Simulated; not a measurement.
ZnMeNp (C₆H₁₄Zn), 21 atoms. Hardware: 4 threads of Arm Neoverse V2 on a shared host.

Correlated methods freeze 15 core orbitals.

Task: How many basis functions does each of these runs have, and roughly what does it cost? r2SCAN-D4/def2-SVP, charge 0 singlet, relaxation, 7 steps; MP2/def2-TZVP, charge 0 singlet, energy, from earlier orbitals; PBE0-D4/def2-SVP, charge 0 singlet, energy, from earlier orbitals; r2SCAN-D4/def2-TZVP, charge 0 singlet, energy, from earlier orbitals; PBE-D4/def2-TZVP, charge 0 singlet, energy and forces, from earlier orbitals; RPA@PBE/def2-TZVP, charge 0 singlet, energy, from earlier orbitals; r2SCAN0-D4/def2-TZVP, charge 0 singlet, energy, from earlier orbitals; B3LYP-D4/def2-TZVP, charge 0 singlet, energy, from earlier orbitals; PBE-D4/def2-SVP, charge 0 singlet, energy, from earlier orbitals; r2SCANh-D4/def2-TZVP, charge 0 singlet, energy, from earlier orbitals; PBE0-D4/def2-TZVP, charge 0 singlet, energy, from earlier orbitals.

Result: Other jobs shared the machine, so times can vary by a factor of up to 3. A dash marks memory too small to be measured apart from the calling script's.

```
                                                                         run  functions  fitting or Cholesky vectors  wall time  peak host memory (GiB)
            PBE-D4/def2-SVP, charge 0 singlet, energy, from earlier orbitals        185                         2118      2.8 s                       –
           PBE0-D4/def2-SVP, charge 0 singlet, energy, from earlier orbitals        185                         2186      4.4 s                    0.74
PBE-D4/def2-TZVP, charge 0 singlet, energy and forces, from earlier orbitals        318                         2156      6.5 s                    0.57
         B3LYP-D4/def2-TZVP, charge 0 singlet, energy, from earlier orbitals        318                         2221        9 s                     1.4
          PBE0-D4/def2-TZVP, charge 0 singlet, energy, from earlier orbitals        318                         2237      9.5 s                     1.4
              MP2/def2-TZVP, charge 0 singlet, energy, from earlier orbitals        318                         2295       11 s                     1.2
        r2SCAN-D4/def2-TZVP, charge 0 singlet, energy, from earlier orbitals        318                         2156       11 s                    0.62
       r2SCANh-D4/def2-TZVP, charge 0 singlet, energy, from earlier orbitals        318                         2171       15 s                     1.4
       r2SCAN0-D4/def2-TZVP, charge 0 singlet, energy, from earlier orbitals        318                         2237       15 s                     1.4
          RPA@PBE/def2-TZVP, charge 0 singlet, energy, from earlier orbitals        318                         2295       16 s                     1.2
                   r2SCAN-D4/def2-SVP, charge 0 singlet, relaxation, 7 steps        185                         2118       29 s                       –
```
